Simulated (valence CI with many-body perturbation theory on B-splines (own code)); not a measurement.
# Ts44+: one-electron terms

Computed by relativistic CI+MBPT: five valence electrons over a frozen Dirac-Fock core [Xe] 4f14, radial functions for each j: 7 s, 7 p, 8 d, 6 f, 4 g, 1 h, with the one-electron correlation potential Σ1, the two-electron term Σ2, the three-electron term Σ3, Breit, model QED; selected CI, second order for the rest (own B-spline code, finite nucleus).

No measured spectrum was set against this ion. As an estimate, large intervals hold to a few tenths of a per cent, small ones and those within an open d or f shell to about a per cent. The list stops below the first excitations out of the core. Only levels of the ground parity were solved; by the run's estimate the other parity begins above the list, which can be wrong where configurations are misplaced. The start configuration was taken from a lighter ion of the sequence.

These are the spectroscopic orbitals of the CI (the correlating ones are not listed), shaped by the core and the other valence electrons. h is the expectation value of the core's Dirac-Fock operator, without the valence repulsion; Σ1 is computed up to l = 3 at one energy for each symmetry, that of its lowest orbital but kept below the first core excitation, so for empty shells it is not the orbital's own correlation shift; Breit and QED include the response of the core.

```tsv
Orbital	h (hartree)	Σ1 (cm⁻¹)	Breit (cm⁻¹)	QED (cm⁻¹)	⟨r⟩ (bohr)
6s1/2	-57.467	-16959	12642	8364	0.6690
7s1/2	-38.421	-6911	6800	4562	1.001
8s1/2	-27.562	-3695	4016	2757	1.400
6p1/2	-55.118	-17931	18851	1940	0.6807
7p1/2	-37.108	-7520	10404	1088	1.019
8p1/2	-26.749	-4051	6082	666	1.425
6p3/2	-49.122	-10897	6829	1980	0.7704
7p3/2	-33.78	-5196	3990	1168	1.123
8p3/2	-24.698	-2969	3040	734	1.547
5d3/2	-72.053	-22968	14137	-1139	0.4751
6d3/2	-45.509	-11170	6661	-384	0.7879
7d3/2	-31.683	-5700	3803	-206	1.161
5d5/2	-70.016	-20169	8792	-325	0.4915
6d5/2	-44.496	-11094	4341	-29.9	0.8074
7d5/2	-31.101	-5711	2586	-7.0	1.184
5f5/2	-61.233	-40629	4347	-1362	0.5001
6f5/2	-40.194	-12198	2346	-580	0.8374
5f7/2	-60.661	-33771	1715	-952	0.5069
6f7/2	-39.891	-11527	1033	-389	0.8448
5g7/2	-52.177		38.0	-791	0.5010
5g9/2	-52.062		-1287	-663	0.5037
```

Among the shells of the start configuration 5d5, Σ1 is largest in size for 5d3/2, where it is 0.15 % of h.

Lowest root of each symmetry, sizes in configuration state functions:

| J | Parity | Roots | Reference | Variational | Second order | Change by selected CI (cm⁻¹) | Change by second order (cm⁻¹) |
| --- | --- | --- | --- | --- | --- | --- | --- |
| 1/2 | even | 4 | 13 | 20168 | 328338 | -25632 | -22 |
| 3/2 | even | 6 | 19 | 26266 | 675401 | -22637 | -41 |
| 5/2 | even | 9 | 24 | 26582 | 910584 | -22137 | -71 |
| 7/2 | even | 6 | 20 | 24819 | 964331 | -21745 | -109 |
| 9/2 | even | 5 | 14 | 25313 | 1021366 | -22402 | -121 |
| 11/2 | even | 3 | 7 | 25590 | 886008 | -20472 | -49 |
| 13/2 | even | 1 | 3 | 17984 | 527400 | -19714 | -33 |

The run behind this took 4.5 min on one thread of Arm Neoverse V2. The host was shared with other jobs.
